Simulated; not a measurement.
# BClFH3Si: structure from calculated spectroscopic constants

These gas-phase data were calculated for one isomer of BClFH3Si at PBE0-D3(BJ)/def2-SVP (harmonic, unscaled wavenumbers; equilibrium rotational constants with average atomic masses):

```
rotational constants            : 7.234, 2.495, 1.896 GHz
all wavenumbers above 1500 cm⁻¹ : 2593, 2228, 2225
```

Candidates:

(1) `FB([SiH3])Cl`, a singlet
(2) `FB[SiH2]Cl`, a singlet

Q: Assign the data to one candidate and say why.

A: Candidate (2). The band at 2593 cm⁻¹ lies where the B–H stretch is expected; (1) has no mode between 2350 and 2900 cm⁻¹.

The same quantities for all candidates:

```
     rotational constants (GHz)  wavenumbers above 1500 cm⁻¹  E above the lowest, PBE0-D3(BJ)/def2-SVP (kcal/mol)
(1)         6.108, 2.682, 1.905             2242, 2232, 2227                                                  0.0
(2)         7.234, 2.495, 1.896             2593, 2228, 2225                                                  7.6
```

Harmonic stretches to hydrogen usually lie a few per cent above observed fundamentals. Each candidate is one conformer. Programs: an electronic-structure code.

Cost: 5 timed runs behind this (inputs of 7 atoms) needed 40 s to 3.1 min of wall time each (median 2.9 min), on one thread of AMD EPYC (Zen 3). Launch command: `dft run input.yaml --threads 1 --pin off --max-ram 2610MiB --events-out events.jsonl --progress --plain --runs-dir runs`. The hosts were shared, so the times are rough. The program was a development build.
